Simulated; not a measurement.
Results at the PBE0-D4/def2-TZVP geometry: zero-point energy (PBE0-D4/def2-TZVP) 102.9 kJ/mol; HOMO–LUMO gap (PBE/def2-TZVPP) 3.51 eV; LUMO energy (PBE/def2-TZVPP) -3.71 eV.

Task: Which molecule gave them?
A. `OC1BN1`
B. `FB1NC1F`
C. `FB[SiH3]`
D. `B[SiH2]F`

Result: D. The others give `FB[SiH3]`: 102.4, 4.12, -2.74; `FB1NC1F`: 108.7, 6.24, -0.45; `OC1BN1`: 154.6, 5.21, -0.88.

Wall times of runs on species here: PBE0-D4/def2-TZVP vibrational analysis (4 runs), 31 to 89 s each. They ran on 2 threads of various Arm Neoverse and Intel Xeon processors (where recorded). Some shared hosts; development build.
